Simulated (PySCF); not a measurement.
Lowest singlet excitation (eV) of eight silicon and germanium compounds: TDDFT-PBE beside TDDFT-B3LYP, computed with PySCF for isolated molecules in the bases named; differences from unrounded values. The eight are the first of their class met in an unordered collection, after screening for sound electronic states; none was chosen by its value. Each molecule has one DFT geometry for both levels.

```tsv
molecule	basis	TDDFT-B3LYP	TDDFT-PBE	difference
CH6F2Si3, SMILES C1[Si@H]([SiH2][Si@H]1F)F	def2-SVPD	4.95	4.60	-0.35
1-hydroxysiletane (C3H8OSi), SMILES O[SiH]1CCC1	def2-SVPD	6.52	5.97	-0.55
C₂H₈FNSi₂, SMILES C=C[Si@@H](F)N[SiH3]	def2-SVPD	5.66	4.71	-0.95
C₃H₆OSi, SMILES [C@@H]1([SiH3])C=CO1	def2-SVPD	5.95	5.36	-0.59
CH5ClGeO2, SMILES [CH3][Ge]([OH])([OH])[Cl]	def2-SVPD	6.84	6.16	-0.69
Si(H)2(OMe)(NH2) (CH7NOSi), SMILES CO[SiH2]N	def2-SVPD	6.65	6.11	-0.54
FH6NOSi2, SMILES N[Si@]([SiH3])(F)O	def2-SVPD	6.59	5.77	-0.83
CH₅ClFNSi, SMILES NC[Si@H](F)Cl	def2-SVPD	5.69	5.21	-0.48
```

TDDFT-PBE lies below TDDFT-B3LYP in 8 and above it in 0 of the eight; the mean signed difference is -0.62 and the largest -0.95 eV.
